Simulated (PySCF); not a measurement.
Choosing a molecule for a target property.

All species are isolated and taken at one optimised geometry, non-relativistic unless stated. Electronic properties by PySCF.

The conformers computed, where there is a choice (atom-mapped SMILES and torsion angles):
- `[CH:1]#[C:2]/[C:3](=[CH:4]\[F:5])[CH2:6][CH3:7]`: C2–C3–C6–C7 71°
- `[N:1]#[C:2][c:3]1[cH:4][c:5]([OH:6])[cH:7][cH:8][n:9]1`: H–O6–C5–C4 0°
- `[SiH3:1][SiH2:2][O:3][C@:4]12[CH2:5][C@H:6]1[CH2:7]2`: Si1–Si2–O3–C4 177°, Si2–O3–C4–C5 44°
- `[CH3:1][O:2][C@@H:3]1[C@@H:4]([F:5])[C@@H:6]1[SiH3:7]`: C1–O2–C3–C4 156°
- `[CH3:1]/[C:2](=[CH:3]/[O:4][SiH3:5])[CH2:6][F:7]`: C2–C3–O4–Si5 166°, C1–C2–C6–F7 53°
- `[O:1]=[S:2](=[O:3])([OH:4])[CH:5]=[C:6]1[CH:7]=[CH:8]1`: O1–S2–C5–C6 -151°, H–O4–S2–O1 1°
- `[CH2:1]=[CH:2][C:3](=[CH2:4])[C:5](=[CH2:6])[F:7]`: C1–C2–C3–C4 153°, C2–C3–C5–C6 -31°

(1) Wanted: dipole moment below 2 D (PBE0/def2-SVPD) and lowest singlet excitation above 5.4 eV (TDDFT PBE0/def2-SVPD), at GFN2-xTB geometries. Which candidate meets both?
A. `[SiH3][SiH2]O[C@]12C[C@H]1C2`
B. `C#C/C(=C\F)CC`
C. `CO[C@@H]1[C@@H](F)[C@@H]1[SiH3]`
D. `c1(C#N)nccc(O)c1`

(2) Wanted: lowest triplet excitation (Tamm–Dancoff) above 4.6 eV (TDA PBE0/def2-SVPD) and HOMO energy above -6.9 eV (PBE0/def2-SVPD), at GFN2-xTB geometries. Which candidate meets both?
A. `C#C/C(=C\F)CC`
B. `N#Cc1cc(O)ccn1`
C. `CO[C@@H]1[C@@H](F)[C@@H]1[SiH3]`
D. `[SiH3][SiH2]O[C@]12C[C@H]1C2`
E. `C/C(=C/O[SiH3])CF`

(3) Wanted: static isotropic polarisability between 75 au and 83 au (PBE0/def2-SVPD) and electronic spatial extent ⟨r²⟩ about the centre of nuclear charge above 1000 bohr² (PBE0/def2-SVPD), at GFN2-xTB geometries. Which candidate meets both?
A. `FC1=CCC=CC1`
B. `C=CC(=C)C(=C)F`
C. `N#Cc1cc(O)ccn1`
D. `C#C/C(=C\F)CC`
E. `[SiH3][SiH2]O[C@]12C[C@H]1C2`
F. `C/C(=C/O[SiH3])CF`
G. `O=S(=O)(O)C=C1C=C1`

(4) Wanted: smallest rotational constant above 1.5 GHz (GFN2-xTB) and HOMO–LUMO gap above 7 eV (PBE0/def2-SVPD), at GFN2-xTB geometries. Which candidate meets both?
A. `O=S(=O)(O)C=C1C=C1`
B. `C=CC(=C)C(=C)F`
C. `C#C/C(=C\F)CC`
D. `C/C(=C/O[SiH3])CF`
E. `FC1=CCC=CC1`

Results:

(1) B. Computed values:
```csv
species,dipole moment,lowest singlet excitation
[SiH3][SiH2]O[C@]12C[C@H]1C2,0.79 D,5.20 eV
C#C/C(=C\F)CC,1.83 D,5.61 eV
CO[C@@H]1[C@@H](F)[C@@H]1[SiH3],2.06 D,7.00 eV
c1(C#N)nccc(O)c1,5.21 D,4.66 eV
```

(2) D. Computed values:
| species | lowest triplet excitation (Tamm–Dancoff) | HOMO energy |
| --- | --- | --- |
| C#C/C(=C\F)CC | 3.45 eV | -6.97 eV |
| N#Cc1cc(O)ccn1 | 3.82 eV | -8.12 eV |
| C/C(=C/O[SiH3])CF | 4.07 eV | -6.76 eV |
| [SiH3][SiH2]O[C@]12C[C@H]1C2 | 5.11 eV | -6.61 eV |
| CO[C@@H]1[C@@H](F)[C@@H]1[SiH3] | 6.82 eV | -7.62 eV |

(3) F. Computed values:
| species | static isotropic polarisability | electronic spatial extent ⟨r²⟩ about the centre of nuclear charge |
| --- | --- | --- |
| FC1=CCC=CC1 | 67.1 au | 708 bohr² |
| C#C/C(=C\F)CC | 72.9 au | 851 bohr² |
| O=S(=O)(O)C=C1C=C1 | 74.4 au | 1056 bohr² |
| C=CC(=C)C(=C)F | 76.3 au | 766 bohr² |
| C/C(=C/O[SiH3])CF | 82.2 au | 1357 bohr² |
| N#Cc1cc(O)ccn1 | 83.8 au | 1154 bohr² |
| [SiH3][SiH2]O[C@]12C[C@H]1C2 | 102.4 au | 1535 bohr² |

(4) E. Computed values:
```csv
species,smallest rotational constant,HOMO–LUMO gap
C/C(=C/O[SiH3])CF,0.830 GHz,6.66 eV
O=S(=O)(O)C=C1C=C1,1.143 GHz,5.93 eV
C#C/C(=C\F)CC,1.400 GHz,6.19 eV
C=CC(=C)C(=C)F,1.593 GHz,5.50 eV
FC1=CCC=CC1,1.666 GHz,7.11 eV
```

Timing: 8 timed runs behind this (TDDFT PBE0/def2-SVPD; inputs of 12 to 17 atoms) took 18 to 68 s of wall time each (median 41 s), on one thread of various AMD EPYC, Arm Neoverse and Intel Xeon processors (where recorded). Some hosts were shared with other jobs.
